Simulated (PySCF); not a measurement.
## AtBr⁺: from constants to spectrum

UHF constants of AtBr⁺, ²Π (doublet), unpaired electrons π ↑ (At def2-SVP with ECP60, Br def2-SVP; scalar-relativistic core potentials (PySCF 2.14); masses 209.9871 and 78.9183 u):

- ωe: 230.7 cm⁻¹
- ωexe: 2.8 cm⁻¹
- Be: 0.045714 cm⁻¹
- αe: 0.000282 cm⁻¹
- D (centrifugal): 7.18e-09 cm⁻¹

Task: Give the vibrational terms G(v) and spacings up to v = 3.

Result: G(v) = ωe(v+½) − ωexe(v+½)².

| v | G(v) (cm⁻¹) | G(v) − G(v−1) | Bv (cm⁻¹) |
| --- | --- | --- | --- |
| 0 | 115 |  | 0.04557 |
| 1 | 340 | 225 | 0.04529 |
| 2 | 559 | 220 | 0.04501 |
| 3 | 773 | 214 | 0.04473 |

Spin–orbit coupling is left out, which matters for elements this heavy, above all for dissociation energies. Hartree–Fock leaves out correlation, which carries a large part of most bond energies and some tenths to 1 eV of ionisation energies. The state is the lowest determinant that a PBE0 search found; another state may lie lower at other levels.
